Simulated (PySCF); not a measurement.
## Es⁹⁵⁺ (einsteinium, charge +95): Hartree-Fock from Schrödinger to Dirac-Coulomb-Breit

Occupied: 1s1/2, 2s1/2. Hartree-Fock calculated with PySCF 2.14 in an uncontracted even-tempered set (18 s from 34 bohr⁻², ratio 2.3; 16 p from 41 bohr⁻², ratio 2.3), Gaussian nucleus throughout. NR is non-relativistic, sf-X2C the spin-free one-electron X2C Hamiltonian, X2C adds the bare one-electron spin-orbit term, X2C-SNSO screens it by Boettger's factors, DC is four-component Dirac-Coulomb, and the Gaunt and Breit terms are added at first order (total energies over the DC spinors, levels after relaxing the spinors in that mean field). QED terms are absent. Levels marked empty are virtual spinors of this ion.

| level (eV) | NR | sf-X2C | X2C | X2C-SNSO |
| --- | --- | --- | --- | --- |
| 1s1/2 | -130593.9 | -153424.1 | -153424.1 | -153424.1 |
| 2s1/2 | -31870.5 | -39010.3 | -39010.3 | -39010.3 |
| 2p1/2 (empty) | -31304.6 | -33681.4 | -38279.6 | -38149.3 |
| 2p3/2 (empty) | -31304.6 | -33681.4 | -32196.7 | -32223.6 |
| 3s1/2 (empty) | -13870.9 | -16259.1 | -16259.1 | -16259.1 |

**Question.** Where do the four-component calculations put these levels?

**Answer.** 1s1/2: DC -153698.6, DC+Gaunt -153227.1, DC+Breit -153233.4; 2s1/2: DC -39050.7, DC+Gaunt -38988.6, DC+Breit -38995.0; 2p1/2 (empty): DC -38207.6, DC+Gaunt -38097.0, DC+Breit -38109.2; 2p3/2 (empty): DC -32231.4, DC+Gaunt -32180.6, DC+Breit -32193.3; 3s1/2 (empty): DC -16270.0, DC+Gaunt -16253.2, DC+Breit -16255.8 (eV).

| Hamiltonian | E (hartree) | E − E(DC) (hartree) | CPU seconds |
| --- | --- | --- | --- |
| NR | -12094.8016 | 2273.9412 | 0.54 |
| sf-X2C | -14357.0324 | 11.7104 | 0.35 |
| X2C | -14357.0324 | 11.7104 | 0.36 |
| X2C-SNSO | -14357.0324 | 11.7104 | 0.35 |
| DC | -14368.7428 | 0.0000 | 10 |
| DC+Gaunt | -14348.9336 | 19.8091 | 12 |
| DC+Breit | -14349.4123 | 19.3305 | 90 |

Weight of the small component: 1s1/2 0.152, 2s1/2 0.0385, 2p1/2 0.0382, 2p3/2 0.0321, 3s1/2 0.0160.

Koopmans' value for the highest occupied level at DC+Breit: 38995.0 eV, against an ionisation energy of 38900 ± 400 eV (theoretical estimate listed by NIST; NIST Atomic Spectra Database, ionization energies); the former lacks relaxation, correlation, QED and recoil.

The whole ladder took 120 s of wall time on 1 thread of Intel(R) Xeon(R) Platinum 8488C (shared host), launched as `OMP_NUM_THREADS=1 python relrun2.py TASK.json OUT` (a driver that calls PySCF for each Hamiltonian).
